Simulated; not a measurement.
**Nudged elastic band run: C2H8ClIn**

input.yaml

```yaml
crystal:
  periodic: [false, false, false]
  atoms:
    - { symbol: In, position_ang: [0.00243, -0.18269, -0.224332] }
    - { symbol: Cl, position_ang: [-0.004799, -0.745007, 2.103549] }
    - { symbol: C, position_ang: [2.009762, -0.045006, -0.969854] }
    - { symbol: H, position_ang: [2.422075, -1.059849, -1.071339] }
    - { symbol: H, position_ang: [2.047366, 0.457073, -1.946418] }
    - { symbol: H, position_ang: [2.621357, 0.508063, -0.243447] }
    - { symbol: C, position_ang: [-2.001858, -0.019664, -0.97365] }
    - { symbol: H, position_ang: [-2.540392, -0.953376, -0.756938] }
    - { symbol: H, position_ang: [-2.507915, 0.802285, -0.446835] }
    - { symbol: H, position_ang: [-2.021311, 0.172319, -2.055096] }
    - { symbol: H, position_ang: [0.080699, 2.551392, 0.618077] }
    - { symbol: H, position_ang: [0.062986, 2.116061, 1.245882] }
basis:
  gaussian: { orbitals: def2-SVP }
hamiltonian:
  xc: pbe0
  dispersion: d4
neb:
  order_check: false
  images: 5
  f_tol: 0.05
  max_iterations: 60
  spring: 0.1
  final_atoms:
    - { symbol: In, position_ang: [0.02068036, 0.7913611, -0.4493266] }
    - { symbol: Cl, position_ang: [0.01064297, -0.08152072, 2.50344794] }
    - { symbol: C, position_ang: [1.93508913, 0.02699574, -1.10495042] }
    - { symbol: H, position_ang: [1.94753233, -1.07100716, -1.03907141] }
    - { symbol: H, position_ang: [2.10982893, 0.30459614, -2.15589573] }
    - { symbol: H, position_ang: [2.7538267, 0.43271131, -0.49471027] }
    - { symbol: C, position_ang: [-1.90991459, 0.0576695, -1.09454501] }
    - { symbol: H, position_ang: [-2.15381074, -0.85157303, -0.52325178] }
    - { symbol: H, position_ang: [-2.69728313, 0.8032152, -0.91612701] }
    - { symbol: H, position_ang: [-1.89607912, -0.20491559, -2.1626088] }
    - { symbol: H, position_ang: [0.03433949, 2.22613623, 0.6044797] }
    - { symbol: H, position_ang: [0.01554766, 1.16793227, 2.11215841] }
  initial_path:
    images:
      - { positions_ang: [[0.00243, -0.18269, -0.224332], [-0.004799, -0.745007, 2.103549], [2.009762, -0.045006, -0.969854], [2.422075, -1.059849, -1.071339], [2.047366, 0.457073, -1.946418], [2.621357, 0.508063, -0.243447], [-2.001858, -0.019664, -0.97365], [-2.540392, -0.953376, -0.756938], [-2.507915, 0.802285, -0.446835], [-2.021311, 0.172319, -2.055096], [0.080699, 2.551392, 0.618077], [0.062986, 2.116061, 1.245882]] }
      - { positions_ang: [[0.0014171, -0.12318318, -0.15063445], [-0.00430229, -0.50798553, 2.33123283], [1.96928959, -0.02800116, -1.01035769], [2.35382147, -1.05275571, -1.13836071], [1.94930291, 0.47955357, -1.98541818], [2.63346475, 0.5177653, -0.32667065], [-1.96372279, -0.01013736, -1.01409615], [-2.5097549, -0.94343247, -0.79671516], [-2.50233639, 0.8301139, -0.55815583], [-1.90909358, 0.13861022, -2.09822739], [0.08481609, 2.35122183, 0.63553567], [0.06749804, 1.94983162, 1.39146671]] }
      - { positions_ang: [[0.00040419, -0.06367637, -0.07693689], [-0.00380558, -0.27096407, 2.55891666], [1.92881718, -0.01099633, -1.05086138], [2.28556794, -1.04566243, -1.20538242], [1.85123982, 0.50203414, -2.02441835], [2.6455725, 0.52746759, -0.4098943], [-1.92558758, -0.00061073, -1.05454231], [-2.4791178, -0.93348895, -0.83649232], [-2.49675777, 0.85794279, -0.66947666], [-1.79687616, 0.10490144, -2.14135878], [0.08893318, 2.15105166, 0.65299433], [0.07201008, 1.78360224, 1.53705142]] }
      - { positions_ang: [[-0.00060871, -0.00416955, -0.00323934], [-0.00330887, -0.0339426, 2.78660049], [1.88834476, 0.00600851, -1.09136507], [2.21731441, -1.03856914, -1.27240413], [1.75317673, 0.52451471, -2.06341853], [2.65768025, 0.53716989, -0.49311795], [-1.88745238, 0.00891591, -1.09498846], [-2.4484807, -0.92354542, -0.87626948], [-2.49117916, 0.88577169, -0.78079748], [-1.68465874, 0.07119265, -2.18449017], [0.09305027, 1.95088149, 0.670453], [0.07652212, 1.61737286, 1.68263613]] }
      - { positions_ang: [[0.00648765, 0.26100733, -0.15193509], [0.00134175, -0.04980197, 2.69221631], [1.90392622, 0.01300425, -1.09589352], [2.12738705, -1.04938181, -1.19462655], [1.8720608, 0.45120852, -2.09424426], [2.68972906, 0.50235036, -0.49364873], [-1.89493978, 0.0251671, -1.09484065], [-2.35025738, -0.89955463, -0.75859692], [-2.55988048, 0.85825286, -0.82590733], [-1.7551322, -0.02084343, -2.17719638], [0.07348001, 2.04263307, 0.6484619], [0.0561973, 1.46755933, 1.82581022]] }
      - { positions_ang: [[0.013584, 0.52618421, -0.30063085], [0.00599236, -0.06566135, 2.59783212], [1.91950768, 0.01999999, -1.10042197], [2.03745969, -1.06019448, -1.11684898], [1.99094486, 0.37790233, -2.12507], [2.72177788, 0.46753084, -0.4941795], [-1.90242718, 0.0414183, -1.09469283], [-2.25203406, -0.87556383, -0.64092435], [-2.62858181, 0.83073403, -0.87101717], [-1.82560566, -0.11287951, -2.16990259], [0.05390975, 2.13438465, 0.6264708], [0.03587248, 1.3177458, 1.96898431]] }
      - { positions_ang: [[0.02068036, 0.7913611, -0.4493266], [0.01064297, -0.08152072, 2.50344794], [1.93508913, 0.02699574, -1.10495042], [1.94753233, -1.07100716, -1.03907141], [2.10982893, 0.30459614, -2.15589573], [2.7538267, 0.43271131, -0.49471027], [-1.90991459, 0.0576695, -1.09454501], [-2.15381074, -0.85157303, -0.52325178], [-2.69728313, 0.8032152, -0.91612701], [-1.89607912, -0.20491559, -2.1626088], [0.03433949, 2.22613623, 0.6044797], [0.01554766, 1.16793227, 2.11215841]] }
```

Command:

```bash
$ dft run input.yaml --threads 4 --pin off --max-ram 5120MiB --backend cpu --events-out ev --progress --plain --runs-dir out
```

Output, in part (warnings, iteration lines, the closing report on the highest movable image, with atoms numbered from 0):

```
NEB end point (image 0): max|allowed force component| = 3.565e-3 eV/Å (the criterion of neb.relax_end_points is 1.000e-2)
NEB end point (image 6): max|allowed force component| = 1.611e-2 eV/Å (the criterion of neb.relax_end_points is 1.000e-2)
NEB iter   1: max|band force component| = 3.012e0 eV/Å  barrier→ = 1.7693 eV  barrier← = 0.6646 eV  Δτ_max = 0.2000 Å  (183 SCF iters)
NEB iter   2: max|band force component| = 3.622e0 eV/Å  barrier→ = 1.1929 eV  barrier← = 0.0881 eV  Δτ_max = 0.1026 Å  (142 SCF iters)
NEB iter   3: max|band force component| = 1.205e0 eV/Å  barrier→ = 1.1582 eV  barrier← = 0.0534 eV  Δτ_max = 0.2000 Å  (144 SCF iters)
NEB iter   4: max|band force component| = 1.025e0 eV/Å  barrier→ = 1.1489 eV  barrier← = 0.0442 eV  Δτ_max = 0.2000 Å  (140 SCF iters)
NEB iter   5: max|band force component| = 1.041e0 eV/Å  barrier→ = 1.1892 eV  barrier← = 0.0845 eV  Δτ_max = 0.1019 Å  (139 SCF iters)
NEB iter   6: max|band force component| = 4.253e-1 eV/Å  barrier→ = 1.1334 eV  barrier← = 0.0286 eV  CI = image 5  Δτ_max = 0.1634 Å  (141 SCF iters)
NEB iter   7: max|band force component| = 1.791e-1 eV/Å  barrier→ = 1.1581 eV  barrier← = 0.0534 eV  CI = image 5  Δτ_max = 0.2000 Å  (141 SCF iters)
NEB iter   8: max|band force component| = 2.770e-1 eV/Å  barrier→ = 1.1753 eV  barrier← = 0.0706 eV  CI = image 5  Δτ_max = 0.0812 Å  (136 SCF iters)
NEB iter   9: max|band force component| = 1.798e-1 eV/Å  barrier→ = 1.1650 eV  barrier← = 0.0602 eV  CI = image 5  Δτ_max = 0.0994 Å  (146 SCF iters)
NEB iter  10: max|band force component| = 1.048e-1 eV/Å  barrier→ = 1.1626 eV  barrier← = 0.0578 eV  CI = image 5  Δτ_max = 0.0430 Å  (139 SCF iters)
NEB iter  11: max|band force component| = 6.652e-2 eV/Å  barrier→ = 1.1613 eV  barrier← = 0.0566 eV  CI = image 5  Δτ_max = 0.0132 Å  (129 SCF iters)
NEB iter  12: max|band force component| = 4.166e-2 eV/Å  barrier→ = 1.1607 eV  barrier← = 0.0560 eV  CI = image 5  Δτ_max = 0.0000 Å  (247 SCF iters)
Total energy: -19888.16630602 eV, -730.8766310628 hartree
Atom 0 at     0.009750     0.523237    -0.464849 Å, force     0.001400     0.007426    -0.000143 eV/Å
Atom 1 at     0.030824     0.235414     2.361766 Å, force     0.000353     0.011812     0.002644 eV/Å
Atom 2 at     2.009285    -0.027782    -1.027018 Å, force    -0.018053     0.025412     0.026334 eV/Å
Atom 3 at     2.038542    -1.041238    -1.447573 Å, force     0.005137    -0.037478    -0.010239 eV/Å
Atom 4 at     2.388586     0.681305    -1.776652 Å, force     0.008639     0.018109    -0.016583 eV/Å
Atom 5 at     2.653818     0.019642    -0.138436 Å, force     0.001075    -0.007943     0.001718 eV/Å
Atom 6 at    -2.000229    -0.011098    -1.005211 Å, force     0.024456     0.030567     0.017191 eV/Å
Atom 7 at    -2.185321    -1.059577    -0.735670 Å, force    -0.009454    -0.044586     0.009383 eV/Å
Atom 8 at    -2.713767     0.630043    -0.471148 Å, force    -0.005139     0.004740     0.000812 eV/Å
Atom 9 at    -2.147635     0.104322    -2.088203 Å, force    -0.007841     0.005903    -0.025759 eV/Å
Atom 10 at     0.043309     2.113094     0.531756 Å, force     0.000998     0.006925     0.001949 eV/Å
Atom 11 at     0.043238     1.434238     1.540838 Å, force    -0.001571    -0.020885    -0.007307 eV/Å
Dipole moment:    -0.007231    -0.009764    -0.511457 e Å
```

The run converged. The order of the point at the top wasn't checked. The orbitals stay closed-shell, which can raise the energy where a bond breaks towards radicals; this wasn't checked here.

Final band (atoms are numbered from 1 in the order of the input):

| image | path coordinate (Å) | energy (kcal/mol) | In1–Cl2 (Å) | H11–H12 (Å) | In1–H11 (Å) |
| --- | --- | --- | --- | --- | --- |
| 0 | 0.00 | 0.0 | 2.39 | 0.76 | 2.86 |
| 1 | 0.47 | 0.0 | 2.39 | 0.76 | 2.86 |
| 2 | 0.95 | 0.3 | 2.40 | 0.77 | 2.77 |
| 3 | 1.44 | 3.7 | 2.44 | 0.77 | 2.45 |
| 4 | 1.93 | 15.6 | 2.60 | 0.85 | 2.12 |
| 5 | 2.43 | 26.8 | 2.84 | 1.22 | 1.88 |
| 6 | 3.83 | 25.5 | 3.08 | 1.84 | 1.78 |

Time of the run: 2.1 min on 4 threads of Arm Neoverse V1 (shared host), peak memory 0.3 GiB.
